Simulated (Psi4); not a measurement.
Psi4 was given this input:
```
memory 2 GB

molecule {
0 2
C     0.00596101    1.31810472   -0.60732876
S    -0.17114785    0.11511586    0.58372680
C     0.22202030   -1.37363243   -0.38519703
H     0.71061926    1.15790413   -1.39965789
H    -0.22649668    2.31627681   -0.29702164
H     0.13226791   -2.22530445    0.28055238
H    -0.48349098   -1.45937936   -1.20603518
H     1.23757816   -1.29818465   -0.76231178
}

set {
  basis cc-pvqz
  reference uhf
  freeze_core true
}

energy('mp2')
print_variables()
```

Question: What is the computed SCF-reference <S^2> (MP2/cc-pVQZ (Psi4 1.11))?

Answer: 0.772

Question: Give the number of basis functions at the level MP2/cc-pVQZ.

Answer: 319

Question: Predict the MP2 correlation energy from MP2/cc-pVQZ.

Answer: -0.5400 Eh

Question: Give the total energy at the level MP2/cc-pVQZ.

Answer: -476.7257 Eh

Question: What nuclear repulsion energy does MP2/cc-pVQZ give?

Answer: 104.3403 Eh

These values belong to the state on which the SCF converged, which isn't shown to be the lowest.

Question: Roughly what does it cost on one core?

Answer: very roughly 27 core-seconds.
